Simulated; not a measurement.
Ionisation ladder of fermium, from Fm to Fm8+. Each ion is in the ground configuration listed by NIST, and IE = E(next ion) - E(this ion). Method: scalar-relativistic Kohn-Sham, BLYP, spin-polarised, spherical densities, finite nucleus; open shells are filled with parallel spins first (spin-orbit coupling, left out, can overturn this in heavy ions); Fermi nuclear charge, rms radius 5.89 fm (estimated from 0.836 A^(1/3) + 0.57 fm); computed with a radial shooting solver on a logarithmic mesh with Libxc functionals.

species  configuration  E (hartree)  IE, Delta-SCF (eV)  -e(HOMO) (eV)     HOMO  <r> HOMO (bohr)  IE, NIST (eV)       kind  error (eV)
Fm       [Rn] 5f12 7s2  -34694.1365               6.549          3.927  7s down             3.86            6.5  semi-emp.      +0.049
Fm+      [Rn] 5f12 7s1  -34693.8959              12.916          9.892    7s up             3.46           12.4  semi-emp.      +0.516
Fm2+         [Rn] 5f12  -34693.4212              26.214         18.942  5f down             1.12           23.2  semi-emp.      +3.014
Fm3+         [Rn] 5f11  -34692.4579              41.732         33.675  5f down             1.07           39.3  semi-emp.      +2.432
Fm4+         [Rn] 5f10  -34690.9242              58.603         49.912  5f down             1.03             55     theory      +3.603
Fm5+          [Rn] 5f9  -34688.7706              76.621         67.385  5f down            0.999             74     theory      +2.621
Fm6+          [Rn] 5f8  -34685.9548              95.650         85.930  5f down            0.972             93     theory      +2.650
Fm7+          [Rn] 5f7  -34682.4398              120.92         110.52    5f up            0.937            120     theory        +0.9
Fm8+          [Rn] 5f6  -34677.9962              142.17         131.37    5f up            0.916            136     theory        +6.2

Reference values: NIST Atomic Spectra Database (exp. = measured, semi-emp. = semi-empirical, theory = theoretical value adopted there). The ionisation energy per charge of the ion left behind rises most, in proportion, at Fm2+ ([Rn] 5f12), from 6.458 to 8.738 eV. Against the entries that are not theoretical the mean signed error is +6.0 % and the largest +13.0 %. Open shells are spherical and high-spin; term and fine-structure splittings are not resolved. Spin-orbit splitting is averaged out at the scalar-relativistic level.

Cost: 10 timed runs behind this needed 0.34 to 3.8 s of wall time each (median 0.36 s), on one thread (processor not recorded).
